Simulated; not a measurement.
Neutral flerovium, 114 electrons, occupied as [Rn] 5f14 6d10 7s2 7p1.5 7d0.5 (fractional occupations, a model configuration).

All-electron calculation, scalar-relativistic Kohn-Sham, BLYP, spin-polarised, spherical densities, finite nucleus; open shells are filled with parallel spins first (spin-orbit coupling, left out, can overturn this in heavy ions); Fermi nuclear charge, rms radius 6.1 fm (estimated from 0.836 A^(1/3) + 0.57 fm). Program: a radial shooting solver on a logarithmic mesh with Libxc functionals.

Energy parts (Ry):
| part | energy |
|---|---|
| total | -98464.9277 |
| kinetic | 132462.7069 |
| electron-nucleus | -264300.4204 |
| Hartree | 34788.8178 |
| exchange-correlation | -1416.0320 |

Orbitals (lengths in bohr, moments of r in powers of bohr; r(max) is where P^2 peaks):
| orbital | occ. | eigenvalue (Ry) | r(max) | <r> |
|---|---|---|---|---|
| 1s up | 1 | -14835.23 | 0.005008 | 0.009468 |
| 1s down | 1 | -14835.23 | 0.005008 | 0.009468 |
| 2s up | 1 | -3047.800 | 0.03307 | 0.03979 |
| 2s down | 1 | -3047.800 | 0.03307 | 0.03979 |
| 2p up | 3 | -2259.170 | 0.03107 | 0.04059 |
| 2p down | 3 | -2259.170 | 0.03107 | 0.04059 |
| 3s up | 1 | -820.6754 | 0.09615 | 0.1042 |
| 3s down | 1 | -820.6750 | 0.09615 | 0.1042 |
| 3p up | 3 | -610.8674 | 0.1054 | 0.1145 |
| 3p down | 3 | -610.8670 | 0.1054 | 0.1145 |
| 3d up | 5 | -488.2405 | 0.08757 | 0.1059 |
| 3d down | 5 | -488.2402 | 0.08757 | 0.1059 |
| 4s up | 1 | -236.7184 | 0.2134 | 0.2221 |
| 4s down | 1 | -236.7178 | 0.2134 | 0.2221 |
| 4p up | 3 | -168.9011 | 0.2406 | 0.2511 |
| 4p down | 3 | -168.9006 | 0.2406 | 0.2511 |
| 4d up | 5 | -122.2952 | 0.2436 | 0.2595 |
| 4d down | 5 | -122.2947 | 0.2436 | 0.2595 |
| 4f up | 7 | -79.68639 | 0.2049 | 0.2458 |
| 4f down | 7 | -79.68585 | 0.2049 | 0.2458 |
| 5s up | 1 | -62.69499 | 0.4242 | 0.4369 |
| 5s down | 1 | -62.69398 | 0.4242 | 0.4369 |
| 5p up | 3 | -40.01388 | 0.4888 | 0.5082 |
| 5p down | 3 | -40.01297 | 0.4888 | 0.5082 |
| 5d up | 5 | -22.92337 | 0.5369 | 0.5719 |
| 5d down | 5 | -22.92220 | 0.5369 | 0.5719 |
| 6s up | 1 | -12.08491 | 0.8344 | 0.8826 |
| 6s down | 1 | -12.08223 | 0.8344 | 0.8826 |
| 5f up | 7 | -7.37385 | 0.5882 | 0.6725 |
| 5f down | 7 | -7.37220 | 0.5882 | 0.6725 |
| 6p up | 3 | -5.84354 | 1.015 | 1.105 |
| 6p down | 3 | -5.84123 | 1.015 | 1.105 |
| 6d up | 5 | -1.40869 | 1.295 | 1.548 |
| 6d down | 5 | -1.39716 | 1.294 | 1.539 |
| 7s up | 1 | -1.29392 | 1.887 | 2.165 |
| 7s down | 1 | -1.26020 | 1.877 | 2.150 |
| 7p up | 1.5 | -0.37626 | 2.789 | 3.396 |
| 7p down | 0 | -0.32912 | 2.785 | 3.435 |
| 7d up | 0.5 | -0.02687 | 11.49 | 13.02 |

The highest occupied level is 7d up at -0.366 eV. The configuration is held as typed, so some empty levels lie below it. The density falls to 0.001 e/bohr^3 at r = 4.61 bohr. Summed over all electrons, <r^2> = 183.5 bohr^2, which gives a Langevin (diamagnetic) susceptibility term of -145 x 10^-6 cm^3/mol. Spin moment in Bohr magnetons: 2. The electron density at the nucleus is 4.89e+07 e/bohr^3 (large components only). The spin density at the nucleus is -63.37 e/bohr^3 (1s -1.87, 2s 0.95, 3s 0.54, 4s 0.10, 5s 0.53, 6s 0.99, 7s -64.62).

Timing: the calculation behind this needed 0.59 s on one thread (processor not recorded).
